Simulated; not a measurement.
Question: The mean radii <r> (bohr) of the occupied orbitals of an atom or ion are listed with their occupations. Method: Dirac Kohn-Sham, PBEsol, spin-unpolarised, spherical densities, finite nucleus; Fermi nuclear charge, rms radius of each element as measured or else 0.836 A^(1/3) + 0.57 fm; computed with a radial shooting solver on a logarithmic mesh with Libxc functionals.

| orbital | occ. | <r> |
|---|---|---|
| 1s1/2 | 2 | 0.01201 |
| 2s1/2 | 2 | 0.04949 |
| 2p1/2 | 2 | 0.03951 |
| 2p3/2 | 4 | 0.05089 |
| 3s1/2 | 2 | 0.1294 |
| 3p1/2 | 2 | 0.1209 |
| 3p3/2 | 4 | 0.1412 |
| 3d3/2 | 4 | 0.1211 |
| 3d5/2 | 6 | 0.1270 |
| 4s1/2 | 2 | 0.2793 |
| 4p1/2 | 2 | 0.2760 |
| 4p3/2 | 4 | 0.3148 |
| 4d3/2 | 4 | 0.3085 |
| 4d5/2 | 6 | 0.3196 |
| 4f5/2 | 6 | 0.3023 |
| 4f7/2 | 8 | 0.3076 |
| 5s1/2 | 2 | 0.5676 |
| 5p1/2 | 2 | 0.5843 |
| 5p3/2 | 4 | 0.6660 |
| 5d3/2 | 4 | 0.7278 |
| 5d5/2 | 6 | 0.7555 |
| 6p1/2 | 2 | 1.358 |
| 6p3/2 | 4 | 1.593 |
| 5f5/2 | 6 | 1.037 |
| 5f7/2 | 6 | 1.066 |
| 7s1/2 | 1 | 2.939 |
| 6f5/2 | 2 | 6.238 |

Name the element and its charge. Open shells, if any, fill j = l - 1/2 first.

Answer: Z = 100, fermium, charge +1: Fm+ in [Xe] 4f14 5d10 5f12 6p6 7s1 6f2. The 1s radius gives Z: for a bare nucleus <r> = (2 gamma + 1)/(2Z) with gamma = sqrt(1 - (Z/c)^2), 0.01184 bohr for Z = 100, and screening makes it slightly larger (0.01201 here). The occupations add up to 99, and the charge is Z minus that.

Time and hardware: the run behind this needed 0.2 s of wall time on one thread (processor not recorded).
